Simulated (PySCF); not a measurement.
Diatomics of Mg with the halogens

MP2 with double-zeta basis sets in PySCF, for the lowest determinant that a PBE0 search found; no spin–orbit coupling. De refers to high-spin ground-configuration atoms.

| M | basis | reference, frozen orbitals | state (unpaired electrons) | Re (Å) | ωe (cm⁻¹) | De (eV) |
| --- | --- | --- | --- | --- | --- | --- |
| F | x2c-SVPall | UHF, 2 | doublet (σ ↑) | 1.779 | 722 | 4.71 |
| Cl | def2-SVP | UHF, 6 | doublet (σ ↑) | 2.233 | 478 | 3.34 |
| Br | cc-pVDZ/cc-pVDZ-PP | UHF, 5 | doublet (σ ↑) | 2.375 | 380 | 2.83 |
| I | def2-SVP | UHF, 5 | doublet (σ ↑) | 2.616 | 316 | 2.29 |
| At | def2-SVP | UHF, 5 | doublet (σ ↑) | 2.714 | 288 | 2.04 |

Q: By what factor does the harmonic wavenumber vary along the series?

A: At MP2 it runs from 288 cm⁻¹ (MgAt) to 722 cm⁻¹ (MgF), a factor of 2.51.

The rows differ in basis set, which adds steps of its own.

Down a group the atoms grow and get heavier, so bonds lengthen and wavenumbers fall; this series shows no clear exception.

Correlated steps freeze the inner cores (2 to 6 orbitals); shallow outer-core shells are correlated. Correlated levels converge slowly with the basis: in double zeta they bind strong bonds too weakly, by up to about 1 eV, and carry superposition errors of some tenths. Spin–orbit coupling is left out, which matters for elements this heavy, above all for dissociation energies. States were picked by a PBE0 search and need not be the measured ground states.
